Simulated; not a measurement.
Two members of one family (Series Cp2HfX2), computed with an electronic-structure code in the gas phase; def2 core potentials for Hf, no spin–orbit coupling. Binding counts from free atoms in the multiplicity of their measured ground term, without zero-point energy. Sets without diffuse functions give affinities that are too small. Names give formal oxidation states. A dash marks a value that wasn't run or was left out as unsound. The structures are stationary points that may keep the symmetry of their start. Remarks come from the PBE and PBE0 runs and from stability tests at other levels; not every state was tested. A HOMO above zero means that the electron is unbound at that level and held by the basis, or that self-interaction error raises the level; the energy of removing that electron tells which. HOMO above LUMO (over both spins in singlets and doublets, within one spin in higher multiplets; at PBE or PBE0), or a gap under 0.15 eV within one spin, warns that the state may not be the lowest or that an electron is smeared out.

First: HfCp2(CN)2 (singlet, charge 0, PBE-D4/def2-SVP geometry).

Cartesian coordinates in Å:
```
Hf -0.257 -0.009 -0.319
C -0.228 0.384 2.158
C -1.346 -0.461 1.904
C -2.301 0.287 1.145
C -1.770 1.590 0.928
C -0.479 1.648 1.540
H 0.664 0.116 2.738
H -1.459 -1.504 2.224
H -3.265 -0.090 0.782
H -2.255 2.402 0.375
H 0.188 2.519 1.549
C 2.211 0.093 0.023
C 2.016 0.405 -1.353
C 1.492 -0.756 -1.999
C 1.391 -1.796 -1.029
C 1.819 -1.271 0.226
H 2.619 0.769 0.785
H 2.209 1.373 -1.833
H 1.203 -0.827 -3.054
H 1.027 -2.813 -1.213
H 1.874 -1.826 1.171
C -1.554 -1.703 -0.988
N -2.250 -2.586 -1.345
C -0.668 1.608 -1.807
N -0.881 2.447 -2.608
```

```
              level  HOMO (eV)  LUMO (eV)  gap (eV)  vertical IE (eV)  vertical EA (eV)  vertical triplet (eV)  binding per atom (eV)
   PBE-D4/def2-TZVP      -6.76      -3.59      3.17              8.93              1.47                   3.15                   5.38
r2SCAN-D4/def2-TZVP      -6.95      -3.48      3.47                 –                 –                   3.25                   5.21
   PBE0-D4/def2-SVP      -7.82      -2.77      5.05                 –                 –                      –                   5.31
  PBE0-D4/def2-TZVP      -7.78      -2.78      5.00              9.26              1.45                   3.51                   5.25
 HSE06-D4/def2-TZVP      -7.39      -3.14      4.24                 –                 –                      –                   5.26
```

Metal–donor distances: 12 × C 2.24 to 2.54 Å. Remarks: HOMO above zero (-1 doublet).

Second: HfCp2(NCS)2 (singlet, charge 0, PBE-D4/def2-SVP geometry).

```xyz
27

Hf    0.0693   -0.0978    0.1785
C     0.0433    2.1309   -1.0162
C     1.3539    1.9841   -0.4768
C     1.2495    2.0299    0.9494
C    -0.1189    2.1982    1.2866
C    -0.8741    2.2412    0.0748
H    -0.2151    2.1662   -2.0818
H     2.2813    1.8611   -1.0493
H     2.0811    1.9271    1.6569
H    -0.5311    2.2493    2.3012
H    -1.9623    2.3678   -0.0029
C    -1.5265   -0.5715   -1.7183
C    -1.8241   -1.5374   -0.7179
C    -0.6937   -2.4011   -0.5854
C     0.2938   -1.9813   -1.5236
C    -0.2089   -0.8428   -2.2154
H    -2.1962    0.2254   -2.0644
H    -2.7478   -1.5968   -0.1305
H    -0.5968   -3.2310    0.1255
H     1.2819   -2.4356   -1.6622
H     0.3100   -0.2932   -3.0110
N     1.9556   -0.8701    0.6396
C     3.0766   -1.2858    0.8367
S     4.5498   -1.8340    1.0958
N    -0.9484   -0.5412    1.9488
C    -1.6137   -0.7771    2.9335
S    -2.4883   -1.0845    4.2284
```

Q: Estimate how these quantities change from the first to the second (second minus first).

A: 
| level | Δ HOMO (eV) | Δ LUMO (eV) | Δ gap (eV) | Δ vertical IE (eV) | Δ vertical EA (eV) | Δ vertical triplet (eV) | Δ binding per atom (eV) |
| --- | --- | --- | --- | --- | --- | --- | --- |
| PBE-D4/def2-TZVP | 1.07 | 0.68 | -0.39 | -1.32 | -0.41 | -0.34 | -0.08 |
| r2SCAN-D4/def2-TZVP | 1.04 | 0.68 | -0.35 | – | – | -0.27 | -0.07 |
| PBE0-D4/def2-SVP | 1.14 | 0.59 | -0.55 | – | – | – | -0.09 |
| PBE0-D4/def2-TZVP | 1.07 | 0.58 | -0.49 | -1.23 | -0.41 | -0.23 | -0.09 |
| HSE06-D4/def2-TZVP | 1.06 | 0.59 | -0.47 | – | – | – | -0.09 |

Metal–donor distances: 10 × C 2.52 to 2.56 Å, 2 × N 2.09 Å. Remarks: gap within one spin near zero at PBE or PBE0 (+1 doublet), HOMO above zero (-1 doublet), gap within one spin near zero at PBE or PBE0 (triplet).

Timing: 26 timed runs behind this (inputs of 25 to 27 atoms) took 2.3 to 36 s of wall time each (median 4.6 s), on one NVIDIA H100 GPU, with 2 threads of AMD EPYC 7R13. For example: PBE0-D4/def2-SVP single point (2 runs), 2.3 to 2.5 s each; PBE-D4/def2-TZVP single point (8 runs), 3.5 to 7 s each; r2SCAN-D4/def2-TZVP single point (4 runs), 3.9 to 11 s each; PBE0-D4/def2-TZVP single point (8 runs), 2.6 to 12 s each; PBE-D4/def2-SVP relaxation (2 runs), 13 to 36 s each. Launch command: `dft run in.yaml --threads 2 --pin off --events-out ev --progress --plain --max-ram 22528MiB --backend cuda --devices 0, --max-vram 18GiB`. This isn't a like-for-like benchmark. The hosts and some GPUs were shared with other jobs. The program was a development build.
